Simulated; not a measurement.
Q: Mt, 109 electrons, occupied as [Rn] 5f14 6d8 7s1 (a chosen configuration; the ground configuration is not known). Calculated with a radial shooting solver on a logarithmic mesh with Libxc functionals: Dirac Kohn-Sham, revPBE, spin-unpolarised, spherical densities, finite nucleus; open shells fill j = l - 1/2 first; Fermi nuclear charge, rms radius 6.02 fm (estimated from 0.836 A^(1/3) + 0.57 fm). Some entries of the table are withheld. Estimate them.

orbital  occ.  eigenvalue (eV)  r(max) (bohr)
1s1/2       2        -177783.5       0.005677
2s1/2       2              (1)        0.03651
2p1/2       2        -34680.06        0.02424
2p3/2       4        -25384.47        0.03572
3s1/2       2        -9465.393         0.1047
3p1/2       2        -9000.425        0.09546
3p3/2       4        -6767.511         0.1178
3d3/2       4        -6036.774        0.08923
3d5/2       6        -5641.998        0.09476
4s1/2       2        -2653.296         0.2319
4p1/2       2        -2427.738         0.2262
4p3/2       4        -1798.876         0.2673
4d3/2       4        -1446.562         0.2533
4d5/2       6        -1342.021         0.2641
4f5/2       6        -878.8469            (2)
4f7/2       8        -848.4575            (3)
5s1/2       2        -662.0601         0.4641
5p1/2       2              (4)         0.4693
5p3/2       4              (5)         0.5476
5d3/2       4        -242.9574         0.5690
5d5/2       6        -217.7201         0.5917
6s1/2       2        -109.1828         0.9350
6p1/2       2         -75.3642         0.9888
5f5/2       6         -50.1579         0.6492
5f7/2       8         -45.2498         0.6625
6p3/2       4         -42.1627          1.191
7s1/2       1          -7.4972          2.305
6d3/2       4          -6.1999          1.497
6d5/2       4          -4.1144          1.603
7p1/2       0          -2.1517          2.901

A: 
(1) 2s1/2 eigenvalue (eV): -35635.52
(2) 4f5/2 r(max) (bohr): 0.2168
(3) 4f7/2 r(max) (bohr): 0.2214
(4) 5p1/2 eigenvalue (eV): -563.0128
(5) 5p3/2 eigenvalue (eV): -387.5027

Time and hardware: the calculation behind this took 0.3 s of wall time on one thread (processor not recorded).
